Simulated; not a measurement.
Species: I44+. Configuration: [He] 2p5 3d2 (not the ground configuration).

Method: Dirac Kohn-Sham, OLYP, spin-unpolarised, spherical densities, point nucleus; open shells are shared between the two j in proportion to 2j + 1; computed with a radial shooting solver on a logarithmic mesh with Libxc functionals.

Energy parts (eV):
total: -128002.256
kinetic: 136580.903
electron-nucleus: -273229.638
Hartree: 10654.076
exchange-correlation: -2007.597

Orbitals (lengths in bohr, moments of r in powers of bohr; r(90%) holds 90 % of the orbital's charge):
| orbital | occ. | eigenvalue (eV) | r(90%) | <r^4> |
|---|---|---|---|---|
| 1s1/2 | 2 | -36497.80 | 0.0488 | 2.605e-06 |
| 2s1/2 | 0 | -8185.091 | 0.174 | 0.0003799 |
| 2p1/2 | 1.66667 | -7962.452 | 0.154 | 0.0002337 |
| 2p3/2 | 3.33333 | -7636.456 | 0.161 | 0.0002770 |
| 3p1/2 | 0 | -3309.981 | 0.373 | 0.008164 |
| 3p3/2 | 0 | -3221.787 | 0.384 | 0.009114 |
| 3d3/2 | 0.8 | -3125.460 | 0.337 | 0.005261 |
| 3d5/2 | 1.2 | -3102.300 | 0.340 | 0.005456 |

The highest occupied level is 3d5/2 at -3102.3 eV. The configuration is held as typed, so some empty levels lie below it. Summed over all electrons, <r^2> = 0.1749 bohr^2, which gives a Langevin (diamagnetic) susceptibility term of -0.139 x 10^-6 cm^3/mol. The density falls to 0.001 e/bohr^3 at r = 0.68 bohr.

Run time: the run behind this took 0.04 s (wall time) on one thread (processor not recorded).
